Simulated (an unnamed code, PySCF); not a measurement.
CH₈ClN₃Si, SMILES NC[Si](N)(N)Cl. Atoms are numbered in the order given.

```xyz
14

N     -2.4463    -0.2397    -0.4273
C     -1.5513    -0.3008     0.7377
Si     0.2094     0.2557     0.3667
N      0.3075     1.8253    -0.3326
N      1.1616     0.1844     1.7977
Cl     0.8503    -1.0038    -1.2113
H     -2.4229     0.7069    -0.8117
H     -2.0683    -0.8345    -1.1672
H     -1.5558    -1.3279     1.1443
H     -1.9628     0.3339     1.5437
H      0.3961     2.6573     0.2404
H      0.6506     1.9583    -1.2765
H      2.1334     0.4811     1.7800
H      1.0282    -0.5765     2.4579
```

Coordinates come from a B3LYP-D3(BJ)/def2-SVP optimisation. This is a generated structure with no PubChem entry under its InChIKey; it may be hypothetical. The values are those of a single conformer.

Two levels are set side by side: PBE-D3(BJ)/def2-SVP (unnamed code) and B3LYP-D3(BJ)/def2-SVP (unnamed code). Each level has its own optimised geometry; the coordinates shown are those of the second. Frequencies come from the Hessian of PySCF at each geometry. Differences are taken from unrounded values.

```csv
quantity,B3LYP-D3(BJ),PBE-D3(BJ),PBE-D3(BJ) minus B3LYP-D3(BJ)
mean bond length (Å),1.325,1.334,0.008
bond N1–C2 (Å),1.470,1.473,0.002
bond C2–Si3 (Å),1.883,1.892,0.009
bond Si3–N4 (Å),1.721,1.735,0.014
bond Si3–N5 (Å),1.720,1.733,0.013
bond Si3–Cl6 (Å),2.118,2.125,0.007
bond N1–H7 (Å),1.022,1.031,0.009
bond N1–H8 (Å),1.022,1.031,0.009
bond C2–H9 (Å),1.105,1.112,0.008
bond C2–H10 (Å),1.105,1.113,0.008
bond N4–H11 (Å),1.014,1.022,0.008
bond N4–H12 (Å),1.013,1.021,0.008
bond N5–H13 (Å),1.016,1.024,0.008
bond N5–H14 (Å),1.016,1.024,0.008
highest harmonic wavenumber (cm⁻¹),3690,3608,-82
mean harmonic wavenumber (cm⁻¹),1329,1298,-31
zero-point energy (kcal/mol),68.41,66.81,-1.61
```

Exact exchange shortens and stiffens bonds; PBE has none. Differences between two approximate levels are no errors against the true value.
